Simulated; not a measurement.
Ideal-gas functions of C$_{2}$H$_{4}$OSi, SMILES `O[SiH]1C=C1` at 500 K and 1 bar, from a frequency run at PBE0-D4/def2-TZVP.

Molar mass 72.14 g/mol, point group Cs (symmetry number 1), electronic degeneracy 1, moments of inertia 29.058, 111.974, 112.815 u Å². Harmonic wavenumbers (cm⁻¹, unscaled): 251, 287, 347, 644, 661, 727, 745, 817, 907, 927, 984, 1018, 1175, 1512, 2288, 3175, 3196, 3913.

Use S(trans) = R[1.5 ln M + 2.5 ln T − 1.1517]; rotational temperatures θ = 24.2544 K / I; S(rot) = R[ln(√π/σ · √(T³/θAθBθC)) + 1.5]; for each mode x = 1.438777 ν̃/T, S = R[x/(eˣ − 1) − ln(1 − e⁻ˣ)] and H = RT x/(eˣ − 1); 1 cm⁻¹ = 0.0119627 kJ/mol; R = 8.31446 J/(mol·K).

Question: By hand: the entropy, in J/(mol·K).

Answer: Translation 173.0. Rotation: θ = 0.8347, 0.2166, 0.215 K, giving 108.2. Vibration, mode by mode: 11.20, 10.14, 8.66, 4.28, 4.12, 3.54, 3.40, 2.89, 2.36, 2.25, 1.98, 1.83, 1.28, 0.58, 0.09, 0.01, 0.01, 0.00, in all 58.6. Electronic 0.0. Sum 339.8 J/(mol·K).

Question: By hand: H − E and G − E in kJ/mol, counted from the electronic energy.

Answer: Zero-point energy ½ × 23574 × 0.0119627 = 141.0; thermal vibration 18.1; translation, rotation and pV give 4 RT = 16.6. H − E = 175.7 kJ/mol, and G − E = 175.7 − 500 × 339.8/1000 = 5.8 kJ/mol.

Vibration gives 17 % of the entropy. The sum counts one conformer and one mirror image; others add a mixing term.

Wall-clock times of runs on this molecule (8 atoms): PBE0-D4/def2-TZVP relaxation, 25 s; PBE0-D4/def2-TZVP vibrational analysis, 1.8 min. They ran on 2 threads of Arm Neoverse V1. The hosts were shared with other jobs. The program was a development build.
